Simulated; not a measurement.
Reaction (ligand exchange at the Si–N bond): `BN([SiH2]C)[Si](C)(C)C` + `[OH][In]([Cl])[Cl]` → `C[Si](C)(C)[O][In]([Cl])[Cl]` + `BN[SiH2]C`

Calculated with an electronic-structure code (gas phase, PBE0-D4/def2-TZVP geometries, no zero-point term in ΔE). CCSD(T)/CBS adds triple-zeta CCSD(T) − MP2 to the extrapolated MP2 energy (def2 sets, frozen cores). This one scheme is used for every species. DFT in def2-TZVPP. B3LYP here is the variant with VWN-RPA as its local correlation; programs differ in this. HSE06 is defined as in plane-wave codes. def2 core potentials past Kr. For In outer-core shells are correlated without core-valence functions, which leaves a few kJ/mol of doubt a bond. Each species was taken in one conformer, which may not be the lowest.

Q: Is it downhill or uphill in electronic energy at CCSD(T)/CBS, and by how much? (Best estimate.)

A: The calculation gave: Downhill: ΔE = -15.7 kcal/mol.

Q: What do these levels give: PBE-D4, B97M-V, B3LYP-D4, HSE06-D4, BHLYP, MP2/def2-QZVPP? (An estimate is asked.)

A: The calculation gave: PBE-D4 -13.3, B97M-V -15.8, B3LYP-D4 -15.3, HSE06-D4 -14.1, BHLYP -18.8, MP2/def2-QZVPP -15.2 kcal/mol.

Largest T1 diagnostic among the species: 0.014.

At CCSD(T), def2-SVP lies −1.6 kcal/mol from the extrapolated value and def2-TZVPP +0.1 kcal/mol. In def2-TZVPP, CCSD(T) changes the Hartree–Fock value by +5.4 kcal/mol (the triples alone add +0.8 kcal/mol) and MP2 changes it by +5.9 kcal/mol. The D4 term adds +2.9 kcal/mol with B3LYP and +1.6 kcal/mol with PBE0; it sums over pairs of atoms, weighted by their polarisabilities, and B3LYP, whose exchange is more repulsive, gets the larger term.

Wall-clock times of runs on species here (5 to 24 atoms): PBE-D4/def2-TZVPP single point (4 runs), 2.8 to 9 s each on 2 to 5 threads, plus one NVIDIA H100 GPU for 2 of the runs; PBE0-D4/def2-TZVP vibrational analysis (2 runs), 96 s to 3.8 min each on 2 threads. The processor was AMD EPYC 7R13 (where recorded). Some hosts and some GPUs were shared with other jobs. The program was a development build.
